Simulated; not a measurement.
Total energies of FeCpCl(CO)(PF3) (C₆H₅ClF₃FeOP) from the program at PBE-D4/def2-SVP, gas phase (1 Eh = 27.2114 eV = 2625.5 kJ/mol). The reference geometry is relaxed at r2SCAN-D4/def2-SVP.

```xyz
18

Fe    0.015   -0.491   -0.060
C    -0.350    1.574   -0.044
C    -0.260    1.068    1.294
C    -1.297    0.092    1.446
C    -1.999   -0.024    0.213
C    -1.409    0.898   -0.712
H     0.294    2.339   -0.481
H     0.451    1.384    2.057
H    -1.494   -0.490    2.348
H    -2.799   -0.728   -0.011
H    -1.676    1.004   -1.762
Cl   -0.348   -1.833   -1.877
C     0.550   -1.863    0.885
O     0.876   -2.754    1.538
P     1.843   -0.165   -0.960
F     1.886    0.492   -2.404
F     2.857   -1.354   -1.204
F     2.859    0.852   -0.263
```

```
           state                       geometry  energy (Eh)
charge 0 singlet                      reference  -2669.82026
charge 1 doublet                      reference  -2669.53537
charge 0 triplet  relaxed at r2SCAN-D4/def2-SVP  -2669.77906
```

Task: Work out the vertical ionisation energy to the doublet.

Result: E(charge 1 doublet) − E(charge 0 singlet) = -2669.53537 − (-2669.82026) = 0.28489 Eh = 7.75 eV. For comparison, −ε of the highest occupied level is 5.00 eV at this level, 2.75 eV less.

Task: Which of the charge 0 states is lowest, and how far above it are the others?

Result: The singlet. triplet: -2669.77906 − (-2669.82026) = 0.04120 Eh = 108.2 kJ/mol. A quintet, which d6 allows, wasn't run and may lie lower.

A triplet lies near this restricted singlet, and broken spin symmetry wasn't tried.

Cost: 3 timed runs behind this (PBE-D4/def2-SVP single point; inputs of 18 atoms) needed 13 to 22 s of wall time each, on 6 threads of AMD EPYC. Launch command: `dft run in.yaml --threads 6 --pin off --events-out ev --progress --plain --max-ram 7833MiB`. The hosts were shared with other jobs. The program was a development build.
